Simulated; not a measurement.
Species: H8O20Si8 (charge 0, multiplicity 1).

Level of theory: B3LYP-D3(BJ)/def2-SVP. No frequencies were computed at this level.

Input:
```yaml
crystal:
  periodic: [false, false, false]
  atoms:
    - { symbol: Si, position_ang: [1.508487, 1.473123, 1.584795] }
    - { symbol: Si, position_ang: [1.610855, 1.505037, -1.490029] }
    - { symbol: Si, position_ang: [1.453703, -1.604795, 1.539887] }
    - { symbol: Si, position_ang: [1.5567, -1.557083, -1.523487] }
    - { symbol: Si, position_ang: [-1.556912, 1.556977, 1.523498] }
    - { symbol: Si, position_ang: [-1.453663, 1.604603, -1.53988] }
    - { symbol: Si, position_ang: [-1.610978, -1.505235, 1.490179] }
    - { symbol: Si, position_ang: [-1.508626, -1.473334, -1.58461] }
    - { symbol: O, position_ang: [-1.942843, -1.799419, -0.06254] }
    - { symbol: O, position_ang: [-1.812913, 0.077155, -1.922934] }
    - { symbol: O, position_ang: [-1.951224, 0.03352, 1.846312] }
    - { symbol: O, position_ang: [-1.84669, 1.939236, -0.018767] }
    - { symbol: O, position_ang: [0.016085, -1.8748, -1.887504] }
    - { symbol: O, position_ang: [-0.100529, -1.906699, 1.859551] }
    - { symbol: O, position_ang: [0.100484, 1.906806, -1.85955] }
    - { symbol: O, position_ang: [-0.016246, 1.874435, 1.887636] }
    - { symbol: O, position_ang: [1.846655, -1.939331, 0.018779] }
    - { symbol: O, position_ang: [1.950998, -0.033659, -1.846456] }
    - { symbol: O, position_ang: [1.812811, -0.07734, 1.923126] }
    - { symbol: O, position_ang: [1.942695, 1.799119, 0.062654] }
    - { symbol: O, position_ang: [2.348956, 2.409979, 2.589092] }
    - { symbol: H, position_ang: [3.300738, 2.352966, 2.607696] }
    - { symbol: O, position_ang: [2.506678, 2.468902, -2.417747] }
    - { symbol: H, position_ang: [3.415857, 2.239871, -2.593024] }
    - { symbol: O, position_ang: [2.378746, -2.597561, 2.405672] }
    - { symbol: H, position_ang: [2.171493, -2.750433, 3.324203] }
    - { symbol: O, position_ang: [2.53085, -2.405693, -2.481627] }
    - { symbol: H, position_ang: [2.468137, -3.357561, -2.491208] }
    - { symbol: O, position_ang: [-2.530994, 2.405491, 2.481716] }
    - { symbol: H, position_ang: [-2.468452, 3.357364, 2.491544] }
    - { symbol: O, position_ang: [-2.378859, 2.597077, -2.405923] }
    - { symbol: H, position_ang: [-2.16946, 2.75223, -3.323594] }
    - { symbol: O, position_ang: [-2.506829, -2.46893, 2.418056] }
    - { symbol: H, position_ang: [-3.4162, -2.24001, 2.592515] }
    - { symbol: O, position_ang: [-2.349021, -2.410116, -2.589033] }
    - { symbol: H, position_ang: [-3.300688, -2.351693, -2.609098] }
basis:
  gaussian: { orbitals: def2-svp }
hamiltonian:
  xc: b3lyp
  dispersion: d3bj
relax:
  max_steps: 150
  f_tol: 0.02
scf:
  lower_state_search: light
```

Output:

```
Functional definition: B3LYP
4526 factors; integrals over basis functions are off by at most 3.2e-4 eV
mean field evaluation 1: about -104016.5120 eV, gradient 2.1e2 eV
mean field evaluation 2: about -103944.8670 eV, gradient 2.9e2 eV
mean field evaluation 4: about -104085.4638 eV, gradient 9.6e0 eV
mean field evaluation 8: about -104085.6023 eV, gradient 2.0e-1 eV
mean field evaluation 16: about -104085.6023 eV, gradient 7.8e-5 eV
mean field -104085.60233305 eV, -3825.0753339844 hartree, gradient 7.8e-5 eV, S^2 0.000000; 0 other end points of the search recorded, 0 dependent functions left out
reference -104085.60278780 eV, -3825.0753506961 hartree; 140, 140 occupied and 324, 324 virtual orbitals, 4526 factors
relax step   1: F+E_penalty+E_count = -104088.90073224 eV  Δ(F+E_penalty+E_count) = +0.000e0 eV  max|allowed force component| = 9.283e-1 eV/Å  Δτ_max = 0.0000 Å  (28 SCF iters, accepted)
these checks for a lower state are left out or cut short: starts, cluster_reference, orbital_swaps, neighbouring_geometries, increment
4526 factors; integrals over basis functions are off by at most 3.3e-4 eV
mean field -104086.29899133 eV, -3825.1009357040 hartree, gradient 8.1e-6 eV, S^2 0.000000; 0 other end points of the search recorded, 0 dependent functions left out
reference -104086.29945012 eV, -3825.1009525641 hartree; 140, 140 occupied and 324, 324 virtual orbitals, 4526 factors
relax step   2: F+E_penalty+E_count = -104089.52316332 eV  Δ(F+E_penalty+E_count) = -6.224e-1 eV  max|allowed force component| = 5.759e-1 eV/Å  Δτ_max = 0.0494 Å  (30 SCF iters, accepted)
these checks for a lower state are left out or cut short: starts, cluster_reference, orbital_swaps, neighbouring_geometries, increment
4526 factors; integrals over basis functions are off by at most 3.8e-4 eV
mean field evaluation 32: about -104086.6171 eV, gradient 9.4e-6 eV
mean field -104086.61714444 eV, -3825.1126276151 hartree, gradient 9.4e-6 eV, S^2 0.000000; 0 other end points of the search recorded, 0 dependent functions left out
reference -104086.61760512 eV, -3825.1126445449 hartree; 140, 140 occupied and 324, 324 virtual orbitals, 4526 factors
relax step   3: F+E_penalty+E_count = -104089.76483388 eV  Δ(F+E_penalty+E_count) = -2.417e-1 eV  max|allowed force component| = 3.445e-1 eV/Å  Δτ_max = 0.2000 Å  (34 SCF iters, accepted)
these checks for a lower state are left out or cut short: starts, cluster_reference, orbital_swaps, neighbouring_geometries, increment
4526 factors; integrals over basis functions are off by at most 3.9e-4 eV
mean field -104086.62168624 eV, -3825.1127945233 hartree, gradient 9.0e-6 eV, S^2 0.000000; 0 other end points of the search recorded, 0 dependent functions left out
reference -104086.62214504 eV, -3825.1128113836 hartree; 140, 140 occupied and 324, 324 virtual orbitals, 4526 factors
relax step   4: F+E_penalty+E_count = -104089.80732848 eV  Δ(F+E_penalty+E_count) = -4.249e-2 eV  max|allowed force component| = 2.303e-1 eV/Å  Δτ_max = 0.1669 Å  (33 SCF iters, accepted)
these checks for a lower state are left out or cut short: starts, cluster_reference, orbital_swaps, neighbouring_geometries, increment
4526 factors; integrals over basis functions are off by at most 3.9e-4 eV
mean field -104086.62010610 eV, -3825.1127364539 hartree, gradient 7.6e-6 eV, S^2 0.000000; 0 other end points of the search recorded, 0 dependent functions left out
reference -104086.62056501 eV, -3825.1127533187 hartree; 140, 140 occupied and 324, 324 virtual orbitals, 4526 factors
relax step   5: F+E_penalty+E_count = -104089.81918444 eV  Δ(F+E_penalty+E_count) = -1.186e-2 eV  max|allowed force component| = 2.690e-2 eV/Å  Δτ_max = 0.0532 Å  (28 SCF iters, accepted)
these checks for a lower state are left out or cut short: starts, cluster_reference, orbital_swaps, neighbouring_geometries, increment
4526 factors; integrals over basis functions are off by at most 3.8e-4 eV
mean field -104086.61823188 eV, -3825.1126675779 hartree, gradient 7.3e-6 eV, S^2 0.000000; 0 other end points of the search recorded, 0 dependent functions left out
reference -104086.61869085 eV, -3825.1126844447 hartree; 140, 140 occupied and 324, 324 virtual orbitals, 4526 factors
relax step   6: F+E_penalty+E_count = -104089.82015324 eV  Δ(F+E_penalty+E_count) = -9.688e-4 eV  max|allowed force component| = 6.241e-3 eV/Å  Δτ_max = 0.0271 Å  (28 SCF iters, accepted)
these checks for a lower state are left out or cut short: starts, cluster_reference, orbital_swaps, neighbouring_geometries, increment
4526 factors; integrals over basis functions are off by at most 3.8e-4 eV
mean field -104086.61595152 eV, -3825.1125837761 hartree, gradient 7.9e-6 eV, S^2 0.000000; 0 other end points of the search recorded, 0 dependent functions left out
reference -104086.61641081 eV, -3825.1126006548 hartree; 140, 140 occupied and 324, 324 virtual orbitals, 4526 factors
relax step   7: F+E_penalty+E_count = -104089.82022596 eV  Δ(F+E_penalty+E_count) = -7.272e-5 eV  max|allowed force component| = 7.306e-2 eV/Å  Δτ_max = 0.0375 Å  (29 SCF iters, accepted)
these checks for a lower state are left out or cut short: starts, cluster_reference, orbital_swaps, neighbouring_geometries, increment
4526 factors; integrals over basis functions are off by at most 3.8e-4 eV
mean field evaluation 64: about -104086.6174 eV, gradient 6.3e-2 eV
mean field -104086.61740159 eV, -3825.1126370653 hartree, gradient 6.4e-6 eV, S^2 0.000000; 0 other end points of the search recorded, 0 dependent functions left out
reference -104086.61786086 eV, -3825.1126539431 hartree; 140, 140 occupied and 324, 324 virtual orbitals, 4526 factors
relax step   8: F+E_penalty+E_count = -104089.82064031 eV  Δ(F+E_penalty+E_count) = -4.143e-4 eV  max|allowed force component| = 6.079e-3 eV/Å  Δτ_max = 0.0139 Å  (29 SCF iters, accepted)
4526 factors; integrals over basis functions are off by at most 3.8e-4 eV
mean field -104086.61740159 eV, -3825.1126370653 hartree, gradient 6.4e-6 eV, S^2 0.000000; 1 other end points of the search recorded, 0 dependent functions left out
reference -104086.61786086 eV, -3825.1126539431 hartree; 140, 140 occupied and 324, 324 virtual orbitals, 4526 factors
Total energy: -104089.82109958 eV, -3825.2303707946 hartree
Atom 0 at     1.532967     1.506122     1.629056 Å, force    -0.006079    -0.002353     0.005106 eV/Å
Atom 1 at     1.642421     1.562111    -1.505539 Å, force     0.001641     0.000124    -0.001416 eV/Å
Atom 2 at     1.500687    -1.633046     1.558162 Å, force    -0.003113    -0.001209     0.000801 eV/Å
Atom 3 at     1.607751    -1.561710    -1.567746 Å, force    -0.001082     0.002159     0.000515 eV/Å
Atom 4 at    -1.607774     1.561715     1.567744 Å, force     0.001064    -0.002095    -0.000603 eV/Å
Atom 5 at    -1.500692     1.633057    -1.558169 Å, force     0.003102     0.001217    -0.000861 eV/Å
Atom 6 at    -1.642443    -1.562097     1.505537 Å, force    -0.001638    -0.000142     0.001296 eV/Å
Atom 7 at    -1.532977    -1.506116    -1.629058 Å, force     0.006031     0.002400    -0.005111 eV/Å
Atom 8 at    -2.067887    -1.652661    -0.080084 Å, force    -0.000442     0.000070     0.000704 eV/Å
Atom 9 at    -1.658033     0.075625    -2.062546 Å, force    -0.003335    -0.001202     0.002990 eV/Å
Atom 10 at    -1.814845    -0.004494     2.002896 Å, force    -0.001099     0.002602    -0.002219 eV/Å
Atom 11 at    -2.020973     1.759378    -0.011005 Å, force    -0.001280    -0.000116     0.001318 eV/Å
Atom 12 at     0.028739    -1.984260    -1.730512 Å, force    -0.002301    -0.003462     0.003063 eV/Å
Atom 13 at    -0.086377    -2.046475     1.664216 Å, force     0.003574    -0.000622    -0.001704 eV/Å
Atom 14 at     0.086365     2.046509    -1.664231 Å, force    -0.003637     0.000669     0.001767 eV/Å
Atom 15 at    -0.028757     1.984236     1.730514 Å, force     0.002350     0.003466    -0.003071 eV/Å
Atom 16 at     2.020966    -1.759366     0.010996 Å, force     0.001253     0.000098    -0.001173 eV/Å
Atom 17 at     1.814799     0.004505    -2.002894 Å, force     0.001076    -0.002638     0.002245 eV/Å
Atom 18 at     1.658059    -0.075617     2.062544 Å, force     0.003325     0.001174    -0.002993 eV/Å
Atom 19 at     2.067866     1.652684     0.080079 Å, force     0.000476    -0.000100    -0.000638 eV/Å
Atom 20 at     2.390536     2.464563     2.640896 Å, force     0.001623     0.000936    -0.002724 eV/Å
Atom 21 at     3.348779     2.362552     2.630972 Å, force    -0.000164    -0.000680     0.000591 eV/Å
Atom 22 at     2.565534     2.546078    -2.432205 Å, force    -0.000182    -0.000218     0.002397 eV/Å
Atom 23 at     3.395687     2.174717    -2.751598 Å, force     0.002020     0.001001    -0.000962 eV/Å
Atom 24 at     2.420013    -2.645133     2.457493 Å, force     0.002525    -0.000179    -0.002592 eV/Å
Atom 25 at     2.108105    -2.832771     3.350029 Å, force    -0.000695     0.000007    -0.000247 eV/Å
Atom 26 at     2.570390    -2.449021    -2.547657 Å, force     0.000941    -0.001178     0.001220 eV/Å
Atom 27 at     2.533203    -3.406944    -2.446759 Å, force    -0.001022     0.001868     0.001645 eV/Å
Atom 28 at    -2.570393     2.449048     2.547655 Å, force    -0.000947     0.001160    -0.001252 eV/Å
Atom 29 at    -2.533140     3.406973     2.446802 Å, force     0.001022    -0.001889    -0.001653 eV/Å
Atom 30 at    -2.420024     2.645119    -2.457522 Å, force    -0.002523     0.000177     0.002634 eV/Å
Atom 31 at    -2.108084     2.832752    -3.350048 Å, force     0.000674     0.000022     0.000224 eV/Å
Atom 32 at    -2.565551    -2.546085     2.432184 Å, force     0.000221     0.000203    -0.002347 eV/Å
Atom 33 at    -3.395720    -2.174758     2.751575 Å, force    -0.001971    -0.000981     0.000929 eV/Å
Atom 34 at    -2.390580    -2.464530    -2.640896 Å, force    -0.001580    -0.000956     0.002718 eV/Å
Atom 35 at    -3.348817    -2.362461    -2.630984 Å, force     0.000172     0.000668    -0.000597 eV/Å
Dipole moment:     0.000028    -0.000006     0.000045 e Å
```

Cost: very roughly 26 core-minutes.
